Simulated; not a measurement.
The numbers below are computed, except where a source is named.
The cerium ion Ce+, configuration [Kr] 4d10 4f1 5s2 5p5.75 5d2 6p0.25 (fractional occupations, a model configuration). Level of theory: scalar-relativistic Kohn-Sham, PBEsol, spin-polarised, spherical densities, finite nucleus; open shells are filled with parallel spins first (spin-orbit coupling, left out, can overturn this in heavy ions); Fermi nuclear charge, rms radius 4.8771 fm (a radial shooting solver on a logarithmic mesh with Libxc functionals).

Local quantities along the radius. ELF = 1/(1 + alpha^2) is the electron localisation function; alpha = (tau - tau_W)/tau_unif compares the Pauli kinetic energy density with that of the uniform gas (summed over spins). tau is taken from the large components.

r (bohr)    ELF    alpha
0.002589  0.999  0.02816
0.003537  0.999  0.03266
0.004832  0.998  0.04054
0.006601  0.997  0.05488
0.009018  0.993  0.08306
0.01232   0.980   0.1447
0.01683   0.920   0.2955
0.02299   0.687   0.6748
0.03141   0.368    1.310
0.04291   0.372    1.299
0.05863   0.643   0.7449
0.08009   0.742   0.5890
0.1094    0.499    1.003
0.1495    0.351    1.360
0.2042    0.673   0.6969
0.279     0.715   0.6312
0.3811    0.226    1.848
0.5207    0.550   0.9052
0.7114    0.741   0.5908
0.9718    0.355    1.348
1.328     0.403    1.218
1.814     0.718   0.6268
2.478     0.462    1.079
3.385     0.145    2.424
4.625     0.068    3.712
6.318     0.033    5.412
8.632     0.009    10.60
11.79     0.000    44.98

On this mesh the ELF has minima near r = 0.037, 0.15, 0.38, 1.1 bohr, which separate the shells, and maxima near 0.080 (0.74), 0.24 (0.75), 0.71 (0.74), 1.8 (0.72).

Run time: the calculation behind this took 0.33 s on one thread of Arm Neoverse N1. The host was shared, so the time is rough.
